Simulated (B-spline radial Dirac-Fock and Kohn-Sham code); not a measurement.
## Photoabsorption cross section of Rf by shell

System: the free rutherfordium atom, configuration [Rn] 5f14 6d2 7s2 (predicted ground configuration).

Calculated with a radial B-spline solver, using the independent-particle Dirac-Slater model, thresholds from Dirac-Fock.

Computed thresholds (eV): K 156804.3, L1 30981.6, L2 29977.4, L3 22876.1, M1 8196.8, M2 7735.9, M3 6035.8, M4 5333.2, M5 5020.5, N1 2274.1, N2 2057.3, N3 1584.1, N4 1247.0, N5 1165.0, N6 720.0, N7 697.4, O1 551.2, O2 458.2, O3 333.8, O4 197.0, O5 178.5, O6 22.98, O7 20.08, P1 86.34, P2 55.10, P3 33.79, P4 4.85, P5 4.33, Q1 6.98.

```csv
photon energy (eV),total (b),K (%),L (%),M (%),N (%),O (%),P (%),Q (%)
65.4,1.773e+07,–,–,–,–,69.5,30.3,0.2
72,1.914e+07,–,–,–,–,78.8,21.0,0.2
80,2.131e+07,–,–,–,–,86.3,13.5,0.1
118,2.359e+07,–,–,–,–,95.4,4.5,0.0
252,1.252e+06,–,–,–,–,86.0,13.8,0.3
258,1.106e+06,–,–,–,–,84.8,14.9,0.3
441,987100,–,–,–,–,92.9,6.9,0.2
444,988600,–,–,–,–,93.0,6.9,0.2
760,1.134e+06,–,–,–,25.2,71.9,2.9,0.1
4180,236900,–,–,–,81.9,17.0,1.1,0.0
7610,194200,–,–,71.0,23.3,5.3,0.4,0.0
8150,172900,–,–,72.5,22.0,5.1,0.4,0.0
8400,167100,–,–,73.6,21.1,4.9,0.4,0.0
10000,108500,–,–,73.6,21.0,5.0,0.5,0.0
13100,55080,–,–,73.5,20.9,5.1,0.5,0.0
14000,46580,–,–,73.4,20.9,5.1,0.6,0.0
22900,30630,–,56.6,31.8,9.0,2.3,0.3,0.0
27000,19460,–,55.3,32.7,9.2,2.4,0.3,0.0
28200,17310,–,55.1,32.9,9.3,2.4,0.3,0.0
30400,20430,–,68.7,22.9,6.5,1.7,0.2,0.0
41900,10540,–,73.6,19.3,5.4,1.4,0.2,0.0
50000,6723,–,73.9,19.1,5.4,1.4,0.2,0.0
56800,4844,–,74.1,18.9,5.3,1.4,0.2,0.0
86200,1636,–,74.4,18.7,5.3,1.4,0.2,0.0
```

Run: 16 s of CPU time on 1 thread of Intel(R) Xeon(R) Platinum 8259CL CPU @ 2.50GHz (shared host), peak memory 0.52 GiB.
